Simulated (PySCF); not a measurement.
Species: C6H6BrP3.
Geometry (PBE0-D3(BJ)/def2-SVP, Å), atoms numbered from 1 in this order:
```
atom  x, y, z in Å
Br1    2.8872    3.1110   -0.4402
C2     2.3547    1.3063   -0.1384
P3     3.7003    0.1994   -0.1233
C4     2.9637   -1.3349    0.1626
P5     1.3576   -1.9184    0.4040
C6     0.2957   -0.5343    0.3226
C7    -1.1371   -0.8957    0.5176
C8    -2.1020    0.0103    1.2516
C9    -2.2537   -0.1837   -0.2149
P10    0.6357    1.1601    0.0563
H11    3.7065   -2.1448    0.1982
H12   -1.2948   -1.9683    0.6767
H13   -1.7048    0.9673    1.6053
H14   -2.8183   -0.4646    1.9270
H15   -1.9603    0.6395   -0.8744
H16   -3.0785   -0.7960   -0.5887
```

Computed with PySCF at PBE0/pcSseg-1, non-relativistic, on one gas-phase PBE0-D3(BJ)/def2-SVP geometry that isn't relaxed in the solvent. The solvent is an IEF-PCM continuum (Bondi radii, 1.10 Å for H, scaled by 1.2). Specific hydrogen bonds and non-electrostatic terms are outside this model. Spin–orbit coupling is left out although an atom past zinc is present.

```csv
run,E − E(gas) (kcal/mol),HOMO (eV),HOMO–LUMO gap (eV),dipole (D)
gas,0.00,-7.04,4.37,2.24
P,-3.37,-6.98,4.37,3.21
Q,-2.72,-6.98,4.37,3.01
```

Task: The runs were made in tetrahydrofuran and water. Which run belongs to which solvent?

Result: P = water, Q = tetrahydrofuran. The dielectric constants are 7.426 (tetrahydrofuran), 78.36 (water), and the energy falls further as ε rises. In this model the ground state sees the solvent through ε alone.

Task: How constant is the ratio of the lowering to (ε − 1)/(2ε + 1)?

Result: 
```json
{"solvent": "tetrahydrofuran", "(ε − 1)/(2ε + 1)": "0.405", "E − E(gas) (kcal/mol)": "-2.72", "ratio (kcal/mol)": "-6.7", "polarisation term (kcal/mol)": "-3.02"}
{"solvent": "water", "(ε − 1)/(2ε + 1)": "0.490", "E − E(gas) (kcal/mol)": "-3.37", "ratio (kcal/mol)": "-6.9", "polarisation term (kcal/mol)": "-3.85"}
```

The ratio changes by +2.6 % in size from tetrahydrofuran to water. The polarisation term is half the interaction of the solute with the induced surface charges.

Time and hardware: 3 timed runs behind this (PBE0/pcSseg-1 NMR shielding; inputs of 16 atoms) needed 49 to 58 s of wall time each, on one thread of Arm Neoverse V2. The hosts were shared with other jobs, which can slow a run.
